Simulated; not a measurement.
Values are calculated unless marked as measured or tabulated.
Species: Md49+. Configuration: [Kr] 4d10 4f6 (the NIST ground configuration).

Code: a radial shooting solver on a logarithmic mesh with Libxc functionals. Model: scalar-relativistic Kohn-Sham, AM05, spin-unpolarised, spherical densities, point nucleus.

Energy parts (hartree):
| part | energy |
|---|---|
| total | -34075.7764 |
| kinetic | 42470.2737 |
| electron-nucleus | -83891.2636 |
| Hartree | 7797.1504 |
| exchange-correlation | -451.9369 |

Orbitals (lengths in bohr, moments of r in powers of bohr; <r^-3> diverges for s and p1/2):
| orbital | occ. | eigenvalue (hartree) | <r^-3> | <r^4> | <1/r> | <r> |
|---|---|---|---|---|---|---|
| 1s | 2 | -5469.563 | - | 1.160e-07 | 148.0 | 0.01177 |
| 2s | 2 | -1127.202 | - | 0.00001512 | 34.90 | 0.04939 |
| 2p | 6 | -915.7411 | 71550 | 0.00001546 | 27.27 | 0.04751 |
| 3s | 2 | -352.0009 | - | 0.0005224 | 12.76 | 0.1274 |
| 3p | 6 | -294.3828 | 18240 | 0.0006730 | 10.66 | 0.1338 |
| 3d | 10 | -252.4912 | 1840 | 0.0005211 | 9.768 | 0.1222 |
| 4s | 2 | -147.1471 | - | 0.008742 | 5.826 | 0.2646 |
| 4p | 6 | -127.3163 | 5652 | 0.01204 | 5.034 | 0.2851 |
| 4d | 10 | -110.9270 | 552.1 | 0.01321 | 4.614 | 0.2877 |
| 4f | 6 | -95.80532 | 135.5 | 0.01039 | 4.325 | 0.2670 |
| 5s | 0 | -79.22126 | - | 0.08399 | 3.157 | 0.4733 |
| 5p | 0 | -70.90505 | 2267 | 0.1137 | 2.817 | 0.5091 |

The highest occupied level is 4f at -2607.0 eV. For comparison, the ionisation energy in NIST's Atomic Spectra Database is 2580 eV (theoretical). In exact Kohn-Sham theory the highest level is minus the ionisation energy, but local and semilocal functionals leave it too shallow, through self-interaction and a potential that decays too fast; potentials with the right tail come closer. The density falls to 0.001 e/bohr^3 at r = 0.86 bohr. Summed over all electrons, <r^2> = 2.502 bohr^2, which gives a Langevin (diamagnetic) susceptibility term of -1.98 x 10^-6 cm^3/mol.

Beside tabulated values, note that spin-unpolarised runs miss the spin-polarisation part of the exchange energy of open shells, and scalar-relativistic runs lack spin-orbit coupling.

Time and hardware: the run behind this took 0.11 s on one thread (processor not recorded).
